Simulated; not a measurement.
Polarisability of neutral actinium, [Rn] 6d1 7s2, at imaginary frequency. Calculated with a radial shooting solver on a logarithmic mesh with Libxc functionals: non-relativistic Kohn-Sham, PBE, spin-polarised, spherical densities, point nucleus; open shells are filled with parallel spins first (spin-orbit coupling, left out, can overturn this in heavy ions); relativity is left out, which matters for an element this heavy. Response by self-consistent Sternheimer equations with the Hartree and adiabatic LDA kernel.

w (hartree),alpha1(iw) (bohr^3)
0.00266,259.9
0.0143,254.5
0.0360,228.6
0.0697,173.4
0.118,111.2
0.186,66.09
0.280,39.48
0.413,24.36
0.605,15.29
0.892,9.376
1.35,5.404
2.12,2.857
3.59,1.336
6.94,0.4875
17.5,0.1109

Static values: alpha1 = 260.1 bohr^3 (38.54 angstrom^3; uncoupled 538.6). C6 = 5359, triple-dipole C9 = 994400 atomic units. One-pole (London) frequency 4 C6 / (3 alpha1^2) = 0.106 hartree, against 0.117 for minus the highest occupied eigenvalue. Recommended static value: 203 bohr^3 (Schwerdtfeger and Nagle, 2023 table).

Timing: the calculation behind this needed 2 s of wall time on one thread (processor not recorded).
